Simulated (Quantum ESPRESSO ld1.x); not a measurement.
All-electron atom: Ra in [Rn] 5f0.5 7s1.5 (fractional occupations, a model configuration).

All-electron calculation, Dirac Kohn-Sham, LDA (Slater exchange, Perdew-Zunger correlation), spin-unpolarised, spherical densities, point nucleus; open shells fill j = l - 1/2 first. Program: ld1.x of Quantum ESPRESSO 7.5.

Energy parts (eV):
| part | energy |
|---|---|
| total | -681300 |
| kinetic | 817042 |
| electron-nucleus | -1743653 |
| Hartree | 256976 |
| exchange-correlation | -11665 |

Orbitals (lengths in bohr, moments of r in powers of bohr; r(max) is where P^2 peaks):
| orbital | occ. | eigenvalue (eV) | r(max) | small-component weight |
|---|---|---|---|---|
| 1s1/2 | 2 | -103947 | 0.008776 | 1.15e-01 |
| 2s1/2 | 2 | -19086.0 | 0.05189 | 2.69e-02 |
| 2p1/2 | 2 | -18378.6 | 0.03743 | 2.70e-02 |
| 2p3/2 | 4 | -15305.1 | 0.04587 | 2.32e-02 |
| 3s1/2 | 2 | -4734.46 | 0.1462 | 9.15e-03 |
| 3p1/2 | 2 | -4413.43 | 0.1357 | 9.10e-03 |
| 3p3/2 | 4 | -3713.91 | 0.1526 | 7.99e-03 |
| 3d3/2 | 4 | -3196.77 | 0.1177 | 7.88e-03 |
| 3d5/2 | 6 | -3051.67 | 0.1222 | 7.60e-03 |
| 4s1/2 | 2 | -1161.97 | 0.3265 | 3.26e-03 |
| 4p1/2 | 2 | -1019.58 | 0.3229 | 3.16e-03 |
| 4p3/2 | 4 | -841.227 | 0.3564 | 2.73e-03 |
| 4d3/2 | 4 | -611.898 | 0.3451 | 2.52e-03 |
| 4d5/2 | 6 | -578.780 | 0.3549 | 2.41e-03 |
| 4f5/2 | 6 | -278.257 | 0.3055 | 2.07e-03 |
| 4f7/2 | 8 | -270.022 | 0.3099 | 2.03e-03 |
| 5s1/2 | 2 | -243.602 | 0.6891 | 9.90e-04 |
| 5p1/2 | 2 | -190.548 | 0.7134 | 8.99e-04 |
| 5p3/2 | 4 | -151.143 | 0.7867 | 7.56e-04 |
| 5d3/2 | 4 | -74.3425 | 0.8681 | 5.68e-04 |
| 5d5/2 | 6 | -68.7636 | 0.8938 | 5.37e-04 |
| 5f5/2 | 0.5 | -0.2835 | 25.09 | 4.86e-07 |
| 5f7/2 | 0 | -0.2833 | 25.10 | 4.49e-07 |
| 6s1/2 | 2 | -37.1205 | 1.517 | 2.19e-04 |
| 6p1/2 | 2 | -23.0574 | 1.684 | 1.67e-04 |
| 6p3/2 | 4 | -17.3381 | 1.895 | 1.30e-04 |
| 7s1/2 | 1.5 | -5.0498 | 3.915 | 3.04e-05 |

The highest occupied level is 5f5/2 at -0.283 eV. Summed over all electrons, <r^2> = 456.4 bohr^2, which gives a Langevin (diamagnetic) susceptibility term of -362 x 10^-6 cm^3/mol.

Timing: the calculation behind this took 0.97 s of wall time on one thread (processor not recorded).
